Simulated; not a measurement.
A set of 12 reactions (ligand exchange), with CCSD(T)/CBS values in kJ/mol:

```
                                                                    reaction      ΔE
`O=C=[N][Zr]([OH])([F])[Cl]` + CH₃NH₂ → `C[NH][Zr]([OH])([F])[Cl]` + `N=C=O`    62.6
                  `[Cl][SnH2][GeH3]` + `NCS` → `SC[NH][GeH3]` + `[Cl][SnH3]`    41.5
                               `CO[SiH2]CS` + H₂Se → `SC[SiH2][SeH]` + CH₃OH    33.9
                  `[SiH3]C1(Cl)C[SiH2]1` + HCl → `[SiH3]Cl` + `ClC1C[SiH2]1`   -81.1
                  `O[SiH](O)C[SiH](O)F` + HCl → `O[SiH](O)C[SiH](O)Cl` + H–F    42.0
                `O=C=[N][SnH2][Cl]` + `C[SeH]` → `C[Se][SnH2][Cl]` + `N=C=O`   -35.6
                                   `OB(O)S` + `OB(O)O` → `OB(O)OB(O)O` + H₂S   -61.4
                        `F[SiH](Cl)C(F)(F)F` + HI → `F[SiH](Cl)I` + `FC(F)F`  -124.5
                   `O[Si](F)([AlH2])CCl` + H–F → `O[Si](F)(F)CCl` + `[AlH3]`  -146.8
          `[NH2][Hf]([F])([Cl])[Cl]` + HCl → `[F][Hf]([Cl])([Cl])[Cl]` + NH₃   -86.4
                    `B[Se][SiH2]F` + `N=C(N)F` → `BNC(=N)F` + `F[SiH2][SeH]`   -37.9
                    `[CH3][SnH2][O]C=N` + CH₃SH → `C[S][SnH2][CH3]` + `N=CO`   -38.6
```

Program: an electronic-structure code. Geometries: PBE0-D4/def2-TZVP. ΔE: electronic, gas phase. CCSD(T)/CBS is the MP2 limit (def2-TZVPP, def2-QZVPP) plus CCSD(T) − MP2 in def2-TZVPP, frozen cores. This one scheme is used for every species. DFT in def2-TZVPP. B3LYP here is the variant with VWN-RPA as its local correlation; programs differ in this. def2 core potentials past Kr. For Ge, Hf, I, Se, Sn, Zr outer-core shells are correlated without core-valence functions, which leaves a few kJ/mol of doubt a bond. Scalar relativity is left out up to krypton. Each species was taken in one conformer, which may not be the lowest. Close contacts that the SMILES don't draw, and that count in the energies: Cl···Al 2.57 Å in `O[Si](F)([AlH2])CCl`.

(1) Give the mean, mean absolute and largest difference (level minus CCSD(T)/CBS, kJ/mol) for: PBE-D4, PBE0-D4, B3LYP-D4, ωB97X-V, ωB97M-V, B2PLYP, PBE0, B3LYP, SCS-MP2/def2-TZVPP, HF/def2-QZVPP, MP2/def2-QZVPP, SCS-MP2/def2-QZVPP, HF/CBS(def2), CCSD/CBS(def2). (Estimate.)

The largest T1 diagnostic in the set is 0.018, for `N=C=O` (customary mark 0.02).

CCSD(T)/CBS is a level of theory with its own doubt, and the functionals carry their triple-zeta basis error, so these figures describe this set and don't rank the functionals.

## Answers

(1) The program gave:
```json
{"level": "PBE-D4", "mean": "1.6", "mean absolute": "7.6", "largest": "26.7"}
{"level": "PBE0-D4", "mean": "-0.1", "mean absolute": "4.9", "largest": "16.1"}
{"level": "B3LYP-D4", "mean": "0.2", "mean absolute": "3.1", "largest": "8.6"}
{"level": "ωB97X-V", "mean": "1.0", "mean absolute": "4.1", "largest": "9.2"}
{"level": "ωB97M-V", "mean": "0.0", "mean absolute": "3.5", "largest": "8.7"}
{"level": "B2PLYP", "mean": "0.1", "mean absolute": "4.9", "largest": "-12.7"}
{"level": "PBE0", "mean": "0.0", "mean absolute": "4.6", "largest": "11.7"}
{"level": "B3LYP", "mean": "0.5", "mean absolute": "6.0", "largest": "-14.8"}
{"level": "SCS-MP2/def2-TZVPP", "mean": "-0.1", "mean absolute": "5.2", "largest": "-14.9"}
{"level": "HF/def2-QZVPP", "mean": "-2.8", "mean absolute": "17.1", "largest": "-51.5"}
{"level": "MP2/def2-QZVPP", "mean": "-1.8", "mean absolute": "3.3", "largest": "-10.5"}
{"level": "SCS-MP2/def2-QZVPP", "mean": "-0.9", "mean absolute": "4.0", "largest": "-13.4"}
{"level": "HF/CBS(def2)", "mean": "-2.8", "mean absolute": "17.2", "largest": "-51.8"}
{"level": "CCSD/CBS(def2)", "mean": "-0.3", "mean absolute": "2.5", "largest": "-7.3"}
```

Wall-clock times of runs on species here (2 to 14 atoms): PBE-D4/def2-TZVPP single point (44 runs), 0.2 to 11 s each on 2 to 4 threads, plus one NVIDIA H100 GPU for 3 of the runs; B3LYP-D4/def2-TZVPP single point (44 runs), 0.25 to 14 s each on 2 to 4 threads, plus one NVIDIA H100 GPU for 3 of the runs; wB97X-V/def2-TZVPP single point (44 runs), 0.4 to 17 s each on 2 to 4 threads, plus one NVIDIA H100 GPU for 3 of the runs; CCSD(T)/def2-QZVPP single point (14 runs), 0.75 s to 9.2 min each on 2 to 4 threads, plus one NVIDIA H100 GPU for one of the runs; PBE0-D4/def2-TZVP relaxation (44 runs), 0.6 to 92 s each on 2 to 4 threads, plus one NVIDIA H100 GPU for 4 of the runs; PBE0-D4/def2-TZVP vibrational analysis (37 runs), 1.2 s to 4.8 min each on 2 to 4 threads, plus one NVIDIA H100 GPU for 2 of the runs. They ran on various AMD EPYC, Arm Neoverse and Intel Xeon processors (where recorded). Some hosts and some GPUs were shared, so the times are rough. The program was a development build.
